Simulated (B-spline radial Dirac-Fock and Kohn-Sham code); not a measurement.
Ionisation cross sections of Pu by electron impact

System: the free plutonium atom in the configuration [Rn] 5f6 7s2.

Input file task.json (cfg lists n, l and occupation; rrms is the nuclear radius in fm):

```json
{"items": [{
  "Z": 94,
  "q": 0,
  "cfg": [[1, 0, 2], [2, 0, 2], [2, 1, 6], [3, 0, 2], [3, 1, 6], [3, 2, 10], [4, 0, 2], [4, 1, 6], [4, 2, 10], [4, 3, 14], [5, 0, 2], [5, 1, 6], [5, 2, 10], [5, 3, 6], [6, 0, 2], [6, 1, 6], [7, 0, 2]],
  "A": 244,
  "rrms": 5.8948,
  "do": "impact",
  "T": [10.0, 15.0, 20.0, 30.0, 40.0, 50.0, 70.0, 100.0, 150.0, 200.0, 300.0, 500.0, 1000.0, 2000.0, 3000.0, 5000.0, 10000.0, 15000.0, 20000.0, 30000.0, 50000.0, 100000.0, 200000.0, 300000.0, 1000000.0],
  "ie": 6.0258,
  "edges": {"K": 121791.0, "L1": 23104.0, "L2": 22266.0, "L3": 18057.0, "M1": 5933.0, "M2": 5547.0, "M3": 4563.0, "M4": 3970.0, "M5": 3775.0, "N1": 1559.0, "N2": 1380.0, "N3": 1123.0, "N4": 846.0, "N5": 798.0, "N6": 436.0, "N7": 424.0, "O1": 350.0, "O2": 283.0, "O3": 213.0}
}]}
```

Command: `python xray2_run.py task.json out`

These are calculated numbers from an atomic code on a B-spline grid; the model is the relativistic binary-encounter-Bethe (RBEB) model with Dirac-Fock orbital kinetic energies; direct ionisation only. For shells bound by less than 100 eV the term U + B of the denominator is divided by n when n is 3 or more, and by 2 for n = 1, 2 in singly charged ions. Excitation-autoionisation and multiple ionisation are left out; it is a semi-empirical estimate, least reliable for totals near the maximum.

Orbital inputs (open shells are filled statistically over j, and the NIST value is set on the highest orbital of the configuration average):

```tsv
subshell	N	B (eV)	source of B	U (eV)
1s	2	121791.0	tabulated edge	186389.6
2s	2	23104.0	tabulated edge	46767.5
2p1/2	2	22266.0	tabulated edge	46606.2
2p3/2	4	18057.0	tabulated edge	28874.4
3s	2	5933.0	tabulated edge	14956.1
3p1/2	2	5547.0	tabulated edge	14756.8
3p3/2	4	4563.0	tabulated edge	10284.3
3d3/2	4	3970.0	tabulated edge	10055.5
3d5/2	6	3775.0	tabulated edge	9242.6
4s	2	1559.0	tabulated edge	5127.5
4p1/2	2	1380.0	tabulated edge	4952.8
4p3/2	4	1123.0	tabulated edge	3626.2
4d3/2	4	846.0	tabulated edge	3358.2
4d5/2	6	798.0	tabulated edge	3110.7
4f5/2	6	436.0	tabulated edge	2717.0
4f7/2	8	424.0	tabulated edge	2633.0
5s	2	350.0	tabulated edge	1561.9
5p1/2	2	283.0	tabulated edge	1433.5
5p3/2	4	213.0	tabulated edge	1059.3
5d3/2	4	127.6	Dirac-Fock −ε	839.9
5d5/2	6	117.7	Dirac-Fock −ε	772.6
5f5/2	2.57	8.10	Dirac-Fock −ε	350.4
5f7/2	3.43	7.10	Dirac-Fock −ε	329.1
6s	2	59.28	Dirac-Fock −ε	356.5
6p1/2	2	36.48	Dirac-Fock −ε	286.6
6p3/2	4	25.57	Dirac-Fock −ε	189.2
7s	2	6.03	NIST ionisation energy	30.50
```

Inner-shell cross sections in barn (the model is not trusted for the total of d- and f-block atoms):

```
T (eV)      K    L1    L2    L3    M4    M5
  5000      –     –     –     –   504  1060
 10000      –     –     –     –  2000  3490
 15000      –     –     –     –  2450  4160
 20000      –     –     –  11.8  2570  4300
 30000      –  9.21  11.4  67.6  2500  4140
 50000      –  28.1  31.1   122  2200  3590
100000      –  42.4  45.6   149  1690  2730
200000  0.744  46.2  49.0   147  1290  2070
300000   1.52  46.7  49.3   143  1140  1820
 1e+06   3.90  52.0  54.5   150   994  1590
```
